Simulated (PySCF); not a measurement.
These are TPSSh-D3(BJ)/def2-TZVP // B3LYP-D3(BJ)/def2-TZVP run with PySCF values and carry that method's errors.

```python
import json, numpy as np
from pyscf import gto, dft
from fastk import lowrank_exchange
atoms = """
S     -0.396827     1.714798    -1.042881
C     -0.222654     0.366220    -0.145046
S      1.173514    -0.700940    -0.145006
S     -1.500290    -0.133178     0.945249
H      1.870628    -0.000326    -1.055437
H     -0.924373    -1.246576     1.443124
"""
def scf(charge, spin, dm0=None):
    mol = gto.M(atom=atoms, basis='def2-tzvp', ecp={}, charge=charge, spin=spin, verbose=4, max_memory=5040)
    mf = dft.KS(mol, xc='tpssh').density_fit(auxbasis="def2-universal-jkfit")
    mf.disp = 'd3bj'
    mf.grids.level = 3
    mf.conv_tol = 1e-8
    mf.max_cycle = 60
    mf.kernel(dm0)
    if not mf.converged:
        mf = mf.newton().run(mf.mo_coeff, mf.mo_occ).undo_soscf()
    return mf
mf = scf(0, 0)
lowrank_exchange(mf)  # same exchange matrices as the stock routine, built faster for response steps
e, occ = np.ravel(mf.mo_energy), np.ravel(mf.mo_occ)
ev = 27.211386245988
occupied, empty = np.sort(e[occ > 0]) * ev, np.sort(e[occ == 0]) * ev
print("highest occupied levels (eV):", np.round(occupied[-6:], 3))
print("lowest empty levels (eV):", np.round(empty[:6], 3))
res = dict(converged=bool(mf.converged), energy=mf.e_tot, dispersion=float(mf.get_dispersion()) if mf.do_disp() else 0.0, nlc=bool(mf.do_nlc()), nao=mf.mol.nao, cycles=mf.cycles,
           occupied=occupied[-8:].tolist(), empty=empty[:8].tolist(), dipole=mf.dip_moment().tolist(), s2=float(mf.spin_square()[0]),
           mulliken=mf.mulliken_pop(verbose=3)[1].tolist(), meta_lowdin=mf.mulliken_meta(verbose=3)[1].tolist())
mf.grids = dft.gen_grid.Grids(mf.mol).set(level=2).build()  # coarser grid for the response steps
for singlet, n in ((True, 6), (False, 3)):
    td = mf.TDA(); td.singlet = singlet; td.nstates = n; td.conv_tol = 1e-4; td.kernel(); td.analyze(verbose=3)
    res["singlets" if singlet else "triplets"] = dict(e=(td.e * ev).tolist(), converged=np.ravel(td.converged).tolist(), f=td.oscillator_strength().tolist() if singlet else None)
dm = mf.make_rdm1()
res["vertical"] = []
for charge, spin in [(1, 1)]:
    ion = scf(charge, spin, np.array([dm / 2, dm / 2]) if dm.ndim == 2 else dm.sum(0))
    res["vertical"].append(dict(charge=charge, spin=spin, energy=ion.e_tot, converged=bool(ion.converged), s2=float(ion.spin_square()[0]), homo=float(np.ravel(ion.mo_energy)[np.ravel(ion.mo_occ) > 0].max() * ev)))
json.dump(res, open("result.json", "w"))
```

Output (fastk is a local helper that only speeds up exchange builds; the second block of atomic charges is the meta-Löwdin one):

```
nuclear repulsion = 252.115168829625
number of shells = 58
number of NR pGTOs = 251
number of NR cGTOs = 154
basis = def2-tzvp
ecp = {}

******** <class 'pyscf.df.df_jk.DFRKS'> ********
method = DFRKS
initial guess = minao
damping factor = 0
level_shift factor = 0
DIIS = <class 'pyscf.scf.diis.CDIIS'>
diis_start_cycle = 1
diis_space = 8
diis_damp = 0
SCF conv_tol = 1e-08
SCF conv_tol_grad = None
SCF max_cycles = 60
direct_scf = False
XC library pyscf.dft.libxc version 7.1.2
    S. Lehtola, C. Steigemann, M. J. T. Oliveira, and M. A. L. Marques,  SoftwareX 7, 1–5 (2018)
XC functionals = tpssh
    V. N. Staroverov, G. E. Scuseria, J. Tao, and J. P. Perdew,  J. Chem. Phys. 119, 12129 (2003)
radial grids:
    Treutler-Ahlrichs [JCP 102, 346 (1995); DOI:10.1063/1.469408] (M4) radial grids

becke partition: Becke, JCP 88, 2547 (1988); DOI:10.1063/1.454033
grids dens level: 3
symmetrized grids: False
small_rho_cutoff = 0
Initial guess from minao.
tot grids = 90376
******** <class 'pyscf.df.df.DF'> ********
auxbasis = def2-universal-jkfit
Calc dispersion correction with DFTD3.
Parameters: xc=tpssh, version=d3bj, atm=False
init E= -1234.42094287791
  HOMO = -0.271380025353212  LUMO = -0.129745778384898  gap/eV = 3.85406
cycle= 1 E= -1233.95515830823  delta_E= 0.466  |g|= 0.314  |ddm|= 2.19
  HOMO = -0.165251808359681  LUMO = -0.0790190128962046  gap/eV = 2.34651
cycle= 2 E= -1233.79383959676  delta_E= 0.161  |g|= 0.78  |ddm|= 1.04
  HOMO = -0.217804790822749  LUMO = -0.0858066784629834  gap/eV = 3.59185
cycle= 3 E= -1233.98404974207  delta_E= -0.19  |g|= 0.102  |ddm|= 0.773
  HOMO = -0.231241550655915  LUMO = -0.101267118156297  gap/eV = 3.53678
cycle= 4 E= -1233.98658198928  delta_E= -0.00253  |g|= 0.0507  |ddm|= 0.134
  HOMO = -0.226120906131442  LUMO = -0.0958826372908028  gap/eV = 3.54396
cycle= 5 E= -1233.98712973645  delta_E= -0.000548  |g|= 0.0218  |ddm|= 0.049
  HOMO = -0.227470273466231  LUMO = -0.0967888220892057  gap/eV = 3.55602
cycle= 6 E= -1233.98727113373  delta_E= -0.000141  |g|= 0.0029  |ddm|= 0.021
  HOMO = -0.227158284903236  LUMO = -0.0964378255217078  gap/eV = 3.55708
cycle= 7 E= -1233.98727273167  delta_E= -1.6e-06  |g|= 0.00137  |ddm|= 0.00338
  HOMO = -0.227243816514751  LUMO = -0.0964940932920619  gap/eV = 3.55788
cycle= 8 E= -1233.98727325996  delta_E= -5.28e-07  |g|= 0.000245  |ddm|= 0.00135
  HOMO = -0.227246547397659  LUMO = -0.0965007229131132  gap/eV = 3.55778
cycle= 9 E= -1233.98727327679  delta_E= -1.68e-08  |g|= 7.38e-05  |ddm|= 0.000321
  HOMO = -0.227248026168581  LUMO = -0.0965019017120845  gap/eV = 3.55778
cycle= 10 E= -1233.98727327841  delta_E= -1.62e-09  |g|= 1.58e-05  |ddm|= 8.65e-05
  HOMO = -0.227246882779372  LUMO = -0.0965011738746  gap/eV = 3.55777
Extra cycle  E= -1233.98727327837  delta_E= 3.91e-11  |g|= 1.89e-05  |ddm|= 3.31e-05
converged SCF energy = -1233.98727327837
highest occupied levels (eV): [-10.288  -9.901  -9.798  -7.428  -6.794  -6.184]
lowest empty levels (eV): [-2.626 -1.364 -0.013  0.544  1.097  2.616]
Calc dispersion correction with DFTD3.
Parameters: xc=tpssh, version=d3bj, atm=False
Dipole moment(X, Y, Z, Debye):  1.02645, -1.99182,  0.89263
 ** Mulliken atomic charges  **
charge of    0S =     -0.23242
charge of    1C =      0.08167
charge of    2S =     -0.10787
charge of    3S =     -0.05895
charge of    4H =      0.16973
charge of    5H =      0.14784
 ** Mulliken atomic charges  **
charge of    0S =     -0.13534
charge of    1C =     -0.22382
charge of    2S =      0.05911
charge of    3S =      0.09756
charge of    4H =      0.11543
charge of    5H =      0.08706
tot grids = 57192

******** <class 'pyscf.tdscf.rks.TDA'> for <class 'pyscf.df.df_jk.DFRKS'> ********
nstates = 6 singlet
deg_eia_thresh = 1.000e-03
wfnsym = None
conv_tol = 0.0001
eigh lindep = 1e-12
eigh level_shift = 0
eigh max_cycle = 100

Excitation energies (eV)
[2.93967832 4.30457946 4.86077337 4.88487519 5.04936026 5.43176175]

** Singlet excitation energies and oscillator strengths **
Excited State   1:      2.93968 eV    421.76 nm  f=0.0000
Excited State   2:      4.30458 eV    288.03 nm  f=0.0052
Excited State   3:      4.86077 eV    255.07 nm  f=0.1600
Excited State   4:      4.88488 eV    253.81 nm  f=0.0000
Excited State   5:      5.04936 eV    245.54 nm  f=0.1793
Excited State   6:      5.43176 eV    228.26 nm  f=0.0000

******** <class 'pyscf.tdscf.rks.TDA'> for <class 'pyscf.df.df_jk.DFRKS'> ********
nstates = 3 triplet
deg_eia_thresh = 1.000e-03
wfnsym = None
conv_tol = 0.0001
eigh lindep = 1e-12
eigh level_shift = 0
eigh max_cycle = 100

Excitation energies (eV)
[2.52923358 2.83856554 3.87611818]

** Triplet excitation energies and oscillator strengths **
Excited State   1:      2.52923 eV    490.20 nm  f=0.0000
Excited State   2:      2.83857 eV    436.78 nm  f=0.0000
Excited State   3:      3.87612 eV    319.87 nm  f=0.0000

nuclear repulsion = 252.115168829625
number of shells = 58
number of NR pGTOs = 251
number of NR cGTOs = 154
basis = def2-tzvp
ecp = {}

******** <class 'pyscf.df.df_jk.DFUKS'> ********
method = DFUKS
initial guess = minao
damping factor = 0
level_shift factor = 0
DIIS = <class 'pyscf.scf.diis.CDIIS'>
diis_start_cycle = 1
diis_space = 8
diis_damp = 0
SCF conv_tol = 1e-08
SCF conv_tol_grad = None
SCF max_cycles = 60
direct_scf = False
number electrons alpha = 28  beta = 27
XC library pyscf.dft.libxc version 7.1.2
    S. Lehtola, C. Steigemann, M. J. T. Oliveira, and M. A. L. Marques,  SoftwareX 7, 1–5 (2018)
XC functionals = tpssh
    V. N. Staroverov, G. E. Scuseria, J. Tao, and J. P. Perdew,  J. Chem. Phys. 119, 12129 (2003)
radial grids:
    Treutler-Ahlrichs [JCP 102, 346 (1995); DOI:10.1063/1.469408] (M4) radial grids

becke partition: Becke, JCP 88, 2547 (1988); DOI:10.1063/1.454033
grids dens level: 3
symmetrized grids: False
small_rho_cutoff = 0
tot grids = 90376
******** <class 'pyscf.df.df.DF'> ********
auxbasis = def2-universal-jkfit
Calc dispersion correction with DFTD3.
Parameters: xc=tpssh, version=d3bj, atm=False
init E= -1233.98727327837
  alpha nocc = 28  HOMO = -0.227249465610598  LUMO = -0.09650074570947
  beta  nocc = 27  HOMO = -0.249680955158446  LUMO = -0.227249465610594

WARN: HOMO -0.227249465610598 >= LUMO -0.227249465610594

cycle= 1 E= -1233.60746589114  delta_E= 0.38  |g|= 0.261  |ddm|= 0.594
  alpha nocc = 28  HOMO = -0.464171028914748  LUMO = -0.355755691019784
  beta  nocc = 27  HOMO = -0.523582759889602  LUMO = -0.462801958078437
  HOMO = -0.464171028915  LUMO = -0.462801958078  gap/eV = 0.03725
cycle= 2 E= -1233.17215075816  delta_E= 0.435  |g|= 0.778  |ddm|= 1.13
  alpha nocc = 28  HOMO = -0.501138616048614  LUMO = -0.329747107578264
  beta  nocc = 27  HOMO = -0.488425442124534  LUMO = -0.44171993410626
  HOMO = -0.488425442125  LUMO = -0.441719934106  gap/eV = 1.27092
cycle= 3 E= -1233.65427449503  delta_E= -0.482  |g|= 0.135  |ddm|= 0.975
  alpha nocc = 28  HOMO = -0.475549633639884  LUMO = -0.312378086344467
  beta  nocc = 27  HOMO = -0.463814521637791  LUMO = -0.422090481110839
  HOMO = -0.463814521638  LUMO = -0.422090481111  gap/eV = 1.13537
cycle= 4 E= -1233.66462774336  delta_E= -0.0104  |g|= 0.038  |ddm|= 0.125
  alpha nocc = 28  HOMO = -0.472290818798002  LUMO = -0.315983471609414
  beta  nocc = 27  HOMO = -0.467583999428969  LUMO = -0.414275603653113
  HOMO = -0.467583999429  LUMO = -0.414275603653  gap/eV = 1.45060
cycle= 5 E= -1233.66488504261  delta_E= -0.000257  |g|= 0.0386  |ddm|= 0.0427
  alpha nocc = 28  HOMO = -0.469713438450879  LUMO = -0.312933401778768
  beta  nocc = 27  HOMO = -0.466960455351251  LUMO = -0.413057119385819
  HOMO = -0.466960455351  LUMO = -0.413057119386  gap/eV = 1.46678
cycle= 6 E= -1233.66566636444  delta_E= -0.000781  |g|= 0.00901  |ddm|= 0.0281
  alpha nocc = 28  HOMO = -0.470148506030983  LUMO = -0.314649250897585
  beta  nocc = 27  HOMO = -0.468682533365746  LUMO = -0.412953732752392
  HOMO = -0.468682533366  LUMO = -0.412953732752  gap/eV = 1.51646
cycle= 7 E= -1233.66571134822  delta_E= -4.5e-05  |g|= 0.00374  |ddm|= 0.00867
  alpha nocc = 28  HOMO = -0.46997610484013  LUMO = -0.314698379871174
  beta  nocc = 27  HOMO = -0.469079257457565  LUMO = -0.412989852235814
  HOMO = -0.469079257458  LUMO = -0.412989852236  gap/eV = 1.52627
cycle= 8 E= -1233.66572102222  delta_E= -9.67e-06  |g|= 0.00158  |ddm|= 0.0043
  alpha nocc = 28  HOMO = -0.469719760047656  LUMO = -0.314686612092427
  beta  nocc = 27  HOMO = -0.468990649962559  LUMO = -0.412984569147554
  HOMO = -0.468990649963  LUMO = -0.412984569148  gap/eV = 1.52400
cycle= 9 E= -1233.66572288769  delta_E= -1.87e-06  |g|= 0.000873  |ddm|= 0.00249
  alpha nocc = 28  HOMO = -0.469624389359822  LUMO = -0.314629879624633
  beta  nocc = 27  HOMO = -0.469063884265184  LUMO = -0.412937949186023
  HOMO = -0.469063884265  LUMO = -0.412937949186  gap/eV = 1.52726
cycle= 10 E= -1233.66572354829  delta_E= -6.61e-07  |g|= 0.000235  |ddm|= 0.00121
  alpha nocc = 28  HOMO = -0.469589851253978  LUMO = -0.314615750001881
  beta  nocc = 27  HOMO = -0.469110595793055  LUMO = -0.412960305435355
  HOMO = -0.469110595793  LUMO = -0.412960305435  gap/eV = 1.52793
cycle= 11 E= -1233.6657236531  delta_E= -1.05e-07  |g|= 8.94e-05  |ddm|= 0.000669
  alpha nocc = 28  HOMO = -0.469595632528349  LUMO = -0.314620232280252
  beta  nocc = 27  HOMO = -0.469131950093246  LUMO = -0.412969554750141
  HOMO = -0.469131950093  LUMO = -0.41296955475  gap/eV = 1.52826
cycle= 12 E= -1233.66572366052  delta_E= -7.42e-09  |g|= 5.97e-05  |ddm|= 0.000168
  alpha nocc = 28  HOMO = -0.469571413860755  LUMO = -0.314610627297821
  beta  nocc = 27  HOMO = -0.469113039724827  LUMO = -0.412969055482925
  HOMO = -0.469113039725  LUMO = -0.412969055483  gap/eV = 1.52776
Extra cycle  E= -1233.66572366022  delta_E= 2.99e-10  |g|= 7.16e-05  |ddm|= 0.00013
converged SCF energy = -1233.66572366022  <S^2> = 0.75757879  2S+1 = 2.0075645
```

Cost: roughly 6 core-minutes.
